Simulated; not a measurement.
Values are calculated unless marked as measured or tabulated.
Ionisation ladder of iridium, from Ir to Ir21+. Each ion is in the ground configuration listed by NIST, and IE = E(next ion) - E(this ion). Code: a radial shooting solver on a logarithmic mesh with Libxc functionals. Model: scalar-relativistic Kohn-Sham, exchange-only LDA, spin-polarised, spherical densities, point nucleus; open shells are filled with parallel spins first (spin-orbit coupling, left out, can overturn this in heavy ions).

species           configuration  E (hartree)  IE, Delta-SCF (eV)  <r> HOMO (bohr)  IE, NIST (eV)       kind  error (eV)
Ir            [Xe] 4f14 5d7 6s2  -17809.5509               8.063             3.04          8.967       exp.      -0.904
Ir+           [Xe] 4f14 5d7 6s1  -17809.2545              17.571             1.68           17.0  semi-emp.      +0.571
Ir2+              [Xe] 4f14 5d7  -17808.6088              27.720             1.64             28     theory      -0.280
Ir3+              [Xe] 4f14 5d6  -17807.5901              39.864             1.56             40     theory      -0.136
Ir4+              [Xe] 4f14 5d5  -17806.1251              58.033             1.49             57     theory      +1.033
Ir5+              [Xe] 4f14 5d4  -17803.9925              72.693             1.43             72     theory      +0.693
Ir6+              [Xe] 4f14 5d3  -17801.3210              88.047             1.39             89     theory      -0.953
Ir7+              [Xe] 4f14 5d2  -17798.0854              104.00             1.35            105     theory        -1.0
Ir8+              [Xe] 4f14 5d1  -17794.2636              120.43             1.31            123  semi-emp.        -2.3
Ir9+                  [Xe] 4f14  -17789.8377              195.89             1.06            195  semi-emp.        +1.1
Ir10+    [Kr] 4d10 4f14 5s2 5p5  -17782.6387              216.29             1.04            217     theory        -0.7
Ir11+    [Kr] 4d10 4f14 5s2 5p4  -17774.6904              236.79             1.03            240     theory        -3.2
Ir12+    [Kr] 4d10 4f14 5s2 5p3  -17765.9885              262.99             1.01            264     theory        -1.0
Ir13+    [Kr] 4d10 4f14 5s2 5p2  -17756.3240              284.74             1.00            303     theory       -18.3
Ir14+    [Kr] 4d10 4f14 5s2 5p1  -17745.8600              306.56            0.988            329     theory       -22.4
Ir15+        [Kr] 4d10 4f14 5s2  -17734.5941              372.99            0.509            356     theory       +17.0
Ir16+        [Kr] 4d10 4f13 5s2  -17720.8869              411.81            0.498            407     theory        +4.8
Ir17+        [Kr] 4d10 4f12 5s2  -17705.7529              440.28            0.866            445     theory        -4.7
Ir18+        [Kr] 4d10 4f12 5s1  -17689.5730              469.15            0.856            472     theory        -2.8
Ir19+            [Kr] 4d10 4f12  -17672.3320              513.81            0.482            510     theory        +3.8
Ir20+            [Kr] 4d10 4f11  -17653.4498              556.48            0.474            560     theory        -3.5
Ir21+            [Kr] 4d10 4f10  -17632.9995              600.31            0.465            610     theory        -9.7

Reference values: NIST Atomic Spectra Database (exp. = measured, semi-emp. = semi-empirical, theory = theoretical value adopted there). Errors are taken from the NIST values before rounding. The ionisation energy per charge of the ion left behind rises most, in proportion, at Ir9+ ([Xe] 4f14), from 13.381 to 19.589 eV. Against the entries that are not theoretical the mean signed error is -2.0 % and the largest -10.1 %. Open shells are spherical and high-spin; term and fine-structure splittings are not resolved. Spin-orbit splitting is averaged out at the scalar-relativistic level.

Timing: 23 timed runs behind this took 0.21 to 0.3 s of wall time each (median 0.25 s), on one thread (processor not recorded).
